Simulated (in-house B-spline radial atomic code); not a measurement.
Ionisation energies along the 77-electron series, configuration 1s2 2s2 2p6 3s2 3p6 3d10 4s2 4p6 4d10 4f14 5s2 5p6 5d3/2(4) 5d5/2(5), as differences of self-consistent energies. Dirac energy differences include first-order Breit, QED and recoil terms. NIST's values go from ground level to ground level; the uncertainty of those that are theory runs from under 0.1 % in few-electron ions to several per cent in heavy many-electron ones. Computed with a radial B-spline atomic code at the basis-set limit: Dirac-Hartree-Fock, jj configuration that fills j = l - 1/2 first, finite nuclei.

For ions that NIST doesn't list, the configuration is carried over from the isoelectronic series.

A number in brackets counts the electrons of a j subshell.

```
  ion          configuration after  ionisation energy (eV)  IE/(q+1)² (eV)  -ε less Coulomb ΔSCF (eV)  Breit and QED recoil part (eV)  tabulated value (eV)  computed minus tabulated (eV)
Hs31+  [Xe] 4f14 5d3/2(4) 5d5/2(4)                  1022.0           0.998                    0.98133                        -0.51267                  1020                            2.0
Mt32+  [Xe] 4f14 5d3/2(4) 5d5/2(4)                  1073.7         0.98596                    0.98219                        -0.55406                  1072                            1.7
Ds33+  [Xe] 4f14 5d3/2(4) 5d5/2(4)                  1126.6         0.97457                    0.98312                        -0.59729                  1125                            1.6
Rg34+  [Xe] 4f14 5d3/2(4) 5d5/2(4)                       ?               ?                          ?                               ?                     -                              -
Cn35+  [Xe] 4f14 5d3/2(4) 5d5/2(4)                  1235.8         0.95352                    0.98511                        -0.68941                     -                              -
Fl37+  [Xe] 4f14 5d3/2(4) 5d5/2(4)                       ?               ?                          ?                               ?                     -                              -
Mc38+  [Xe] 4f14 5d3/2(4) 5d5/2(4)                  1407.9         0.92565                    0.98835                        -0.84223                     -                              -
Lv39+  [Xe] 4f14 5d3/2(4) 5d5/2(4)                       ?               ?                          ?                               ?                     -                              -
Ts40+  [Xe] 4f14 5d3/2(4) 5d5/2(4)                  1528.3         0.90915                     0.9906                        -0.95427                     -                              -
Og41+  [Xe] 4f14 5d3/2(4) 5d5/2(4)                  1590.1         0.90144                    0.99173                         -1.0135                     -                              -
```

Q: Fill in the row of Rg34+.

A: ionisation energy (eV): 1180.6; IE/(q+1)² (eV): 0.96377; -ε less Coulomb ΔSCF (eV): 0.98409; Breit and QED recoil part (eV): -0.64239.

Q: Fill in the row of Fl37+.

A: ionisation energy (eV): 1349.4; IE/(q+1)² (eV): 0.93449; -ε less Coulomb ΔSCF (eV): 0.98725; Breit and QED recoil part (eV): -0.7893.

Q: Fill in the row of Lv39+.

A: ionisation energy (eV): 1467.5; IE/(q+1)² (eV): 0.91721; -ε less Coulomb ΔSCF (eV): 0.98947; Breit and QED recoil part (eV): -0.89721.

Cost: 20 timed runs behind this took 0.69 to 1.2 s of wall time each (median 0.99 s), on one thread (processor not recorded).
